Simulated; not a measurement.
Relaxation path of [boric acid]+ (intended: bonds 3 B–O, 3 H–O) (positions of O1 and B2 exchanged). Method: B3LYP (VWN5)-D3(BJ)/def2-TZVP, unrestricted as run.

```xyz
7

O     -0.0974    -0.2141    -0.0177
B     -1.2319    -0.9450    -0.0565
O     -0.2066     1.1461     0.1252
O      1.0815    -0.8787    -0.1214
H     -2.0242    -0.4148     0.0210
H      0.6032     1.6527     0.1528
H      1.8754    -0.3461    -0.1035
```
Charge +1, spin multiplicity 2.

Energy above the end point at the optimiser's evaluations (trial steps that it rejected included):

```
evaluation | kcal/mol
        1 | ############################## 115.15
        3 | #################### 77.48
        5 | ########## 38.76
        7 | #### 16.35
        9 | ### 10.42
       11 | ## 5.84
       13 |  1.84
       15 |  0.61
       17 |  0.10
       19 |  0.02
       21 |  0.00
       23 |  0.00
```

Distances along the way (Å):

```csv
evaluation,O3–H7,O1–H5,B2–O3,B2–O4
1,2.57,1.94,2.34,2.32
5,2.79,2.35,2.84,2.45
9,2.63,2.39,3.30,2.50
14,1.65,2.39,4.03,2.49
18,1.59,2.40,4.31,2.50
23,1.60,2.40,4.35,2.49
```

Outcome: it ends as a complex of BH2O2 + HO (closest contact O3···H7 1.6 Å, total charge +1); minimum of the loosely bound pieces (Cs). Which piece holds the charge and spin is not read from the run. Distances between the pieces and their soft modes are only loosely converged. Another start of this set ends 151.4 kcal/mol lower at this level (the intended structure, bonds 3 B–O, 3 H–O; C1). <S²> = 0.75.
